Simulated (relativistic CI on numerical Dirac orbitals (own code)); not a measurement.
Electric-dipole transitions in Ra¹¹⁺

Method of calculation: Dirac-Coulomb-Breit CI, orbitals from a KLI potential per configuration, model QED, unscaled Slater integrals (own radial code, finite nucleus).

Configurations in the expansion (outside the closed core [Kr] 4d10 4f14): 5s2.5p6.5d9, 5s2.5p6.5d8.6s, 5s2.5p6.5d8.5f, 5s2.5p5.5d10, 5s2.5p6.5d8.6p, 5s2.5p6.5d8.5g, 5s2.5p6.5d7.6s.6p, 5s2.5p6.5d7.5f.6s, 5s.5p6.5d10, 5s2.5p5.5d9.5f, 5s2.5p6.5d8.6d, 5s2.5p6.5d8.7s, 5s2.5p6.5d8.7p, 5s2.5p6.5d8.6f, 5s2.5p5.5d9.5g, 5s2.5p5.5d9.6s, 5s.5p6.5d9.5f, 5s2.5p6.5d7.5g.6p, 5s2.5p6.5d8.8p, 5s2.5p6.5d8.7f, 5s2.5p6.5d8.8f, 5s2.5p5.5d9.6d, 5s2.5p5.5d9.7s, 5s.5p6.5d8.6s.6p, 5s2.5p6.5d7.6s2, 5s2.5p6.5d6.5f.6s2, 5s2.5p6.5d6.6s2.6p, 5s2.5p6.5d6.5g.6s2. Double excitations out of closed p, d and f shells are left out; levels of such configurations are missing from the list, as are those of other unlisted configurations, and high levels can miss mixing partners.

```csv
λ vac (nm),Lower,Upper,A (s⁻¹),gf,Branching (%)
9.4883,5s2.5p6.5d9 2D_3/2 [2],5s2.5p5.5d10 2P°_1/2 [310],1.29e+12,3.48e+00,99.7
11.032,5s2.5p6.5d9 2D_5/2 [1],5s2.5p6.5d8.5f 2P°_3/2 [159],2.11e+12,1.54e+01,93.1
11.268,5s2.5p6.5d9 2D_5/2 [1],5s2.5p6.5d8.5f 2F°_7/2 [147],2.24e+12,3.41e+01,100.0
11.279,5s2.5p6.5d9 2D_3/2 [2],5s2.5p6.5d8.5f 2F°_5/2 [177],2.23e+12,2.55e+01,99.8
11.337,5s2.5p6.5d9 2D_5/2 [1],5s2.5p6.5d8.5f 2D°_5/2 [144],2.19e+12,2.53e+01,99.9
11.368,5s2.5p6.5d9 2D_3/2 [2],5s2.5p6.5d8.5f 2D°_3/2 [170],2.04e+12,1.58e+01,92.2
12.584,5s2.5p6.5d9 2D_3/2 [2],5s2.5p6.5d8.5f 2P°_1/2 [138],7.65e+11,3.63e+00,100.0
31.445,5s2.5p6.5d8.6p 4G°_7/2 [24],5s2.5p6.5d8.6d 4H_9/2 [173],4.60e+10,6.82e+00,77.6
31.664,5s2.5p6.5d8.6p 2H°_9/2 [29],5s2.5p6.5d8.6d 2I_11/2 [192],4.81e+10,8.67e+00,80.6
31.690,5s2.5p6.5d8.6p 2G°_9/2 [20],5s2.5p6.5d8.6d 2H_11/2 [146],4.74e+10,8.57e+00,80.7
31.690,5s2.5p6.5d8.6p 4D°_7/2 [19],5s2.5p6.5d8.6d 4P_5/2 [142],4.78e+10,4.32e+00,77.9
40.403,5s2.5p6.5d8.6p 4G°_11/2 [32],5s2.5p6.5d8.6d 4H_13/2 [152],3.29e+10,1.13e+01,80.0
40.940,5s2.5p6.5d8.6p 4F°_9/2 [33],5s2.5p6.5d8.6d 4G_11/2 [154],2.26e+10,6.82e+00,55.2
41.660,5s2.5p6.5d8.6s 4F_9/2 [3],5s2.5p6.5d8.6p 4F°_9/2 [33],8.64e+09,2.25e+00,63.2
42.114,5s2.5p6.5d8.6s 2D_5/2 [5],5s2.5p6.5d8.6p 2F°_7/2 [38],1.04e+10,2.20e+00,66.8
42.879,5s2.5p6.5d8.6s 4F_9/2 [3],5s2.5p6.5d8.6p 4G°_11/2 [32],1.37e+10,4.54e+00,100.0
42.978,5s2.5p6.5d8.6s 2F_7/2 [4],5s2.5p6.5d8.6p 2D°_5/2 [35],1.19e+10,1.97e+00,18.4
43.298,5s2.5p6.5d8.6s 4F_7/2 [8],5s2.5p6.5d8.6p 4G°_9/2 [54],1.19e+10,3.33e+00,96.5
43.429,5s2.5p6.5d8.6s 2F_7/2 [4],5s2.5p6.5d8.6p 2F°_7/2 [34],7.86e+09,1.78e+00,14.1
44.300,5s2.5p6.5d8.6s 2G_9/2 [13],5s2.5p6.5d8.6p 2H°_11/2 [72],9.69e+09,3.42e+00,99.6
```

Terms are leading LS components. Brackets give the number of a level in order of energy, since labels repeat. The list gives strong lines, with weight on those to low levels, without lines whose two gauges differ by over a factor of 2.5, among the lowest 400 of 4114 levels, so that lines to higher ones, which can be the strongest, are missing. Levels whose partners in the same complex of configurations lie outside the list can be far off, and so can their lines. Rates are taken at the computed energies, electric ones in the length gauge.

At this charge transitions that keep the count of f electrons are usually good to a few per cent. Terms inside the open d or f shell come out 10 to 20 % too wide with unscaled integrals. Levels and lines within the n = 5 or 6 shells can be off by up to 10 % or somewhat more, and those that change n by about 2 %, since core polarisation is missing. Levels that differ in their count of f electrons can be misplaced by several ten thousand cm⁻¹, since the correlation energy of f electrons is missing or only estimated; rates across such gaps can be off by orders of magnitude.

From the table, what is the radiative lifetime of 5s2.5p5.5d10 2P°_1/2?

The listed rates from this level add up to about 1.29e+12 s⁻¹, 100 % of its decay; with all channels τ = 7.72e-13 s.

LS names give the leading component of a level, which can be under half, so a name can repeat, a term be missing and a line seem to break the LS rules.

The calculation behind this took 7.7 s of wall time on one thread of Intel Xeon Platinum 8488C (Sapphire Rapids). The host was shared with other jobs.
